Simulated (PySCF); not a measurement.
C3H8OSi2, SMILES [Si@@H]1(O)CC=C[SiH2]1.

The structure is a stationary point at B3LYP-D3(BJ)/def2-SVP. The structure was generated by enumeration; whether it is a known compound was not checked. One conformer was computed; it need not be the lowest.

Two levels are set side by side: TDDFT-PBE/def2-SVPD (PySCF) and TDDFT-B3LYP/def2-SVPD (PySCF). Vertical, same geometry. The lowest singlet is HOMO→LUMO 98 % with PBE and HOMO→LUMO 98 % with the other functional; states are paired by order. Differences are taken from unrounded values.

```
quantity                              TDDFT-B3LYP  TDDFT-PBE  TDDFT-PBE minus TDDFT-B3LYP
------------------------------------  -----------  ---------  ---------------------------
lowest singlet excitation (eV)               5.29       4.73                        -0.56
lowest triplet excitation (TDA) (eV)         4.17       4.17                         0.00
```

Functionals without exact exchange tend to place singlet excitations lower, as here. Differences between two approximate levels are no errors against the true value.

Rough cost on one machine, each run with all the roots and properties that it gave: TDDFT-B3LYP against TDDFT-PBE about 4 times.
